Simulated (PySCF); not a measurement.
How methods differ on the ionisation energy of Cf(90+)

Cf(90+) [He] 2s2 2p4 [2p1/2^2 2p3/2^2, M_J = 2] → Cf(91+) [He] 2s2 2p3 [2p1/2^2 2p3/2^1, M_J = 3/2], as a difference of total energies. All numbers are calculated (PySCF 2.14, the two-component X2C-1e Hamiltonian, in an uncontracted even-tempered set (16 s from 94 bohr⁻², ratio 2.4; 14 p from 120 bohr⁻², ratio 2.4; 5 d from 400 bohr⁻², ratio 2.6; 4 f from 600 bohr⁻², ratio 2.6)). Correlated levels: nothing frozen; the 26 highest virtual spinors dropped. "Screened" scales the spin-orbit matrix elements by Boettger's factors to mimic the two-electron term; Breit and QED terms are absent.

```json
{"method": "GHF (spin-free)", "ionisation energy (eV)": "31353.9"}
{"method": "GMP2 (spin-free)", "ionisation energy (eV)": "31355.9"}
{"method": "GHF (screened spin-orbit)", "ionisation energy (eV)": "30023.2"}
{"method": "GMP2 (screened spin-orbit)", "ionisation energy (eV)": "30024.1"}
```

For this ion Breit and QED terms and the two-electron picture change, all absent here, outweigh the correlation shift from GHF to GMP2.

The spin-free rows relax to the high-spin LS determinant and lack the spin-orbit shift.

The labels give the starting determinants; with spin-orbit coupling the two ends relaxed to ⟨J²⟩ = 6.00, ⟨L²⟩ = 3.38, ⟨S²⟩ = 1.41 and ⟨J²⟩ = 3.75, ⟨L²⟩ = 2.68, ⟨S²⟩ = 1.46.

For comparison: 30000 ± 300 eV (theoretical estimate listed by NIST; NIST Atomic Spectra Database, ionization energies).
